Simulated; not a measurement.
All-electron atom: Fm4+ in [Hg] 5f10 6p5.5 6f0.5 (fractional occupations, a model configuration).

Method: Dirac Kohn-Sham, BLYP, spin-unpolarised, spherical densities, finite nucleus; open shells are shared between the two j in proportion to 2j + 1; Fermi nuclear charge, rms radius 5.89 fm (estimated from 0.836 A^(1/3) + 0.57 fm); computed with a radial shooting solver on a logarithmic mesh with Libxc functionals.

Energy parts (eV):
| part | energy |
|---|---|
| total | -949088.57 |
| kinetic | 1221546.45 |
| electron-nucleus | -2500228.42 |
| Hartree | 344843.08 |
| exchange-correlation | -15249.69 |

Orbitals (lengths in bohr, moments of r in powers of bohr; r(90%) holds 90 % of the orbital's charge):
[
 {"orbital": "1s1/2", "occ.": "2", "eigenvalue (eV)": "-142200.1", "r(90%)": "0.0225", "small-component weight": "1.55e-01"},
 {"orbital": "2s1/2", "occ.": "2", "eigenvalue (eV)": "-27480.87", "r(90%)": "0.0789", "small-component weight": "3.72e-02"},
 {"orbital": "2p1/2", "occ.": "2", "eigenvalue (eV)": "-26621.98", "r(90%)": "0.0677", "small-component weight": "3.75e-02"},
 {"orbital": "2p3/2", "occ.": "4", "eigenvalue (eV)": "-20774.59", "r(90%)": "0.0828", "small-component weight": "3.05e-02"},
 {"orbital": "3s1/2", "occ.": "2", "eigenvalue (eV)": "-7154.289", "r(90%)": "0.192", "small-component weight": "1.29e-02"},
 {"orbital": "3p1/2", "occ.": "2", "eigenvalue (eV)": "-6751.582", "r(90%)": "0.184", "small-component weight": "1.29e-02"},
 {"orbital": "3p3/2", "occ.": "4", "eigenvalue (eV)": "-5375.151", "r(90%)": "0.212", "small-component weight": "1.09e-02"},
 {"orbital": "3d3/2", "occ.": "4", "eigenvalue (eV)": "-4739.668", "r(90%)": "0.188", "small-component weight": "1.07e-02"},
 {"orbital": "3d5/2", "occ.": "6", "eigenvalue (eV)": "-4475.172", "r(90%)": "0.196", "small-component weight": "1.03e-02"},
 {"orbital": "4s1/2", "occ.": "2", "eigenvalue (eV)": "-1944.780", "r(90%)": "0.400", "small-component weight": "4.85e-03"},
 {"orbital": "4p1/2", "occ.": "2", "eigenvalue (eV)": "-1756.584", "r(90%)": "0.400", "small-component weight": "4.75e-03"},
 {"orbital": "4p3/2", "occ.": "4", "eigenvalue (eV)": "-1382.900", "r(90%)": "0.454", "small-component weight": "3.95e-03"},
 {"orbital": "4d3/2", "occ.": "4", "eigenvalue (eV)": "-1085.261", "r(90%)": "0.456", "small-component weight": "3.74e-03"},
 {"orbital": "4d5/2", "occ.": "6", "eigenvalue (eV)": "-1018.916", "r(90%)": "0.471", "small-component weight": "3.55e-03"},
 {"orbital": "4f5/2", "occ.": "6", "eigenvalue (eV)": "-626.6803", "r(90%)": "0.464", "small-component weight": "3.21e-03"},
 {"orbital": "4f7/2", "occ.": "8", "eigenvalue (eV)": "-608.2502", "r(90%)": "0.471", "small-component weight": "3.14e-03"},
 {"orbital": "5s1/2", "occ.": "2", "eigenvalue (eV)": "-486.1691", "r(90%)": "0.799", "small-component weight": "1.69e-03"},
 {"orbital": "5p1/2", "occ.": "2", "eigenvalue (eV)": "-408.1534", "r(90%)": "0.829", "small-component weight": "1.59e-03"},
 {"orbital": "5p3/2", "occ.": "4", "eigenvalue (eV)": "-311.0294", "r(90%)": "0.944", "small-component weight": "1.28e-03"},
 {"orbital": "5d3/2", "occ.": "4", "eigenvalue (eV)": "-196.4927", "r(90%)": "1.05", "small-component weight": "1.07e-03"},
 {"orbital": "5d5/2", "occ.": "6", "eigenvalue (eV)": "-182.0378", "r(90%)": "1.09", "small-component weight": "1.00e-03"},
 {"orbital": "6s1/2", "occ.": "2", "eigenvalue (eV)": "-107.8328", "r(90%)": "1.73", "small-component weight": "4.32e-04"},
 {"orbital": "6p1/2", "occ.": "1.83333", "eigenvalue (eV)": "-83.4952", "r(90%)": "1.91", "small-component weight": "3.59e-04"},
 {"orbital": "6p3/2", "occ.": "3.66667", "eigenvalue (eV)": "-66.4323", "r(90%)": "2.23", "small-component weight": "2.65e-04"},
 {"orbital": "5f5/2", "occ.": "4.28571", "eigenvalue (eV)": "-55.7474", "r(90%)": "1.57", "small-component weight": "5.78e-04"},
 {"orbital": "5f7/2", "occ.": "5.71429", "eigenvalue (eV)": "-53.5216", "r(90%)": "1.61", "small-component weight": "5.53e-04"},
 {"orbital": "6f5/2", "occ.": "0.214286", "eigenvalue (eV)": "-17.6288", "r(90%)": "5.38", "small-component weight": "4.92e-05"},
 {"orbital": "6f7/2", "occ.": "0.285714", "eigenvalue (eV)": "-17.4962", "r(90%)": "5.44", "small-component weight": "4.93e-05"}
]

The highest occupied level is 6f7/2 at -17.496 eV. The electron density at the nucleus is 1.218e+07 e/bohr^3. The density falls to 0.001 e/bohr^3 at r = 3.75 bohr.

Run time: the calculation behind this needed 0.17 s of wall time on one thread of AMD EPYC 7R43. The host was shared, so the time is rough.
